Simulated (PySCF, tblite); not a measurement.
Isomers of C6H7NO2Si, one GFN2-xTB conformer each. Single-point energies are computed at PBE0/pcSseg-1 (PySCF, gas phase, no added dispersion term), electronic only.

Question: Rank them by PBE0/pcSseg-1 energy, lowest first (kJ/mol).
A. `[CH:1]#[C:2][CH2:3][Si@:4]([CH3:5])([C:6]#[N:7])[C:8](=[O:9])[OH:10]` with C2–C3–Si4–C5 53°, C3–Si4–C8–O9 1°, Si4–C8–O10–H -179°
B. `[CH2:1]=[C:2]1[O:3][Si@@H:4]([C:5]#[N:6])[CH:7]=[CH:8][C@@H:9]1[OH:10]` with C8–C9–O10–H -174°, C1–C2–O3–Si4 169°, C2–O3–Si4–C5 -145°, O3–Si4–C7–C8 35°, C7–C8–C9–O10 55°
C. `[CH:1]#[C:2][C:3](=[O:4])[O:5][Si@@H:6]([CH3:7])[CH2:8][C:9]#[N:10]` with C2–C3–O5–Si6 -177°, C3–O5–Si6–C7 -179°, O5–Si6–C8–C9 -168°

Answer: B (0.0), C (6.5), A (49.8).

As drawn, the lowest has an Si–O bond and a C=C bond outside aromatic rings, which the highest lacks; the highest has a C=O bond, a C≡C bond and a C(=O)–O unit, which the lowest lacks. Neighbours about 10 kJ/mol apart or less (C=C1O[Si@@H](C#N)C=C[C@@H]1O and C#CC(=O)O[Si@@H](C)CC#N) can change places with a better method, another conformer or zero-point energy. GFN2-xTB itself gives, in the same order: 0.0, 8.2, 215.1. Both levels put the same isomer lowest; measured from each level's own lowest isomer, the values differ by up to 165.3 kJ/mol (C#CC[Si@](C)(C#N)C(=O)O: 215.1 against 49.8).

Question: Which frontier levels, dipoles and rotational constants go with these structures?

Answer: 
| SMILES | HOMO (eV, PBE0/pcSseg-1) | LUMO (eV) | dipole (D) | A, B, C (MHz) |
| --- | --- | --- | --- | --- |
| C=C1O[Si@@H](C#N)C=C[C@@H]1O | -7.29 | -1.41 | 5.43 | 2084, 909.3, 770.5 |
| C#CC(=O)O[Si@@H](C)CC#N | -8.70 | -1.87 | 4.94 | 2664, 568.8, 497.6 |
| C#CC[Si@](C)(C#N)C(=O)O | -7.91 | -1.27 | 3.71 | 1522, 776.0, 674.4 |

Question: What happens when harmonic zero-point energies from GFN2-xTB frequencies are added?

Answer: 
```json
{"SMILES": "C=C1O[Si@@H](C#N)C=C[C@@H]1O", "ZPE (kJ/mol)": "307.4", "electronic (kJ/mol)": "0.0", "with ZPE (kJ/mol)": "4.8"}
{"SMILES": "C#CC(=O)O[Si@@H](C)CC#N", "ZPE (kJ/mol)": "296.1", "electronic (kJ/mol)": "6.5", "with ZPE (kJ/mol)": "0.0"}
{"SMILES": "C#CC[Si@](C)(C#N)C(=O)O", "ZPE (kJ/mol)": "299.2", "electronic (kJ/mol)": "49.8", "with ZPE (kJ/mol)": "46.4"}
```

The zero-point energies span 11.3 kJ/mol. C#CC(=O)O[Si@@H](C)CC#N becomes the lowest.

Wall-clock times with 17 atoms in the input: PBE0/pcSseg-1 NMR shielding in PySCF (3 runs), 28 to 78 s each. They ran on one thread of Arm Neoverse N1 or Intel Xeon 6975P-C. The times give a sense of scale. The hosts were shared, so the times are rough.
